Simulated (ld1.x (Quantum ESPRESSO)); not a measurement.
## How hard is this Sn (Z = 50) PAW potential?

```json
{
  "Element": "tin",
  "Generator": "ld1.x (Quantum ESPRESSO) 7.5",
  "Type": "PAW",
  "Functional": "LDA (PZ)",
  "Relativity": "scalar-relativistic",
  "Frozen core": "[Ar] 3d10",
  "Valence charge": "22",
  "Reference configuration": "4s2 4p6 4d10 5s2 5p2",
  "Partial waves": "4s (bound): rcut 1.05, rcutus 1.20 bohr; 5s (bound): rcut 1.05, rcutus 1.20 bohr; 4p (bound): rcut 1.55, rcutus 1.85 bohr; 5p (bound): rcut 1.55, rcutus 1.85 bohr; 4d (bound): rcut 1.35, rcutus 1.50 bohr; 4d channel at -1.45 Ry: rcut 1.35, rcutus 1.50 bohr; 4f channel at 0.25 Ry: rcut 1.05, rcutus 1.30 bohr; 4f channel at 1.9 Ry: rcut 1.05, rcutus 1.30 bohr",
  "Local potential": "all-electron potential smoothed inside 0.90 bohr (lloc = -1)",
  "Core correction": "a·sin(br)/r model core, default radius (ld1.x builds one for every PAW set, though the input has nlcc=.false.)",
  "Augmentation charge": "BESSEL, radius 1.05 bohr"
}
```

The pseudo-atom Hamiltonian at the reference potential is diagonalised in spherical Bessel functions j_l(qr) that vanish at 20 bohr, with q² up to the cutoff. All-electron valence levels (Ry): 4s -9.8232, 5s -0.7948, 4p -6.5823, 5p -0.2847, 4d -1.9034.

Question: How do the lowest levels (Ry) of each channel move with the cutoff, and are there ghosts?

Answer:

```
cutoff (Ry)     s #1     s #2     p #1     p #2    p #3     d #1    d #2    f #1  Σ f·Δε (mRy)
          8  -8.1571  -0.5334  -2.9522  -0.1892  0.0344  -0.0733  0.0649  0.1068       44127.2
         15  -9.3630  -0.7069  -6.4357  -0.2834  0.0255  -0.6315  0.0538  0.1068       14696.3
         25  -9.7627  -0.7792  -6.5812  -0.2846  0.0254  -1.5486  0.0497  0.1068        3706.5
         40  -9.8218  -0.7931  -6.5820  -0.2847  0.0254  -1.8952  0.0485  0.1068          89.9
         50  -9.8228  -0.7942  -6.5822  -0.2847  0.0254  -1.9023  0.0484  0.1068          13.1
         70  -9.8229  -0.7948  -6.5822  -0.2847  0.0254  -1.9030  0.0484  0.1068           4.6
        100  -9.8231  -0.7948  -6.5823  -0.2847  0.0254  -1.9033  0.0484  0.1068           1.1
        140  -9.8231  -0.7949  -6.5823  -0.2847  0.0254  -1.9034  0.0484  0.1068           0.3
        400  -9.8231  -0.7949  -6.5823  -0.2847  0.0254  -1.9034  0.0484  0.1068           0.0
```

Result: no extra level below or beside the all-electron valence levels (s, p, d, f tested); 10 mRy is reached at 70 Ry and 1 mRy at 110 Ry.

Run time: the run behind this took 3 s of wall time on one thread (processor not recorded).
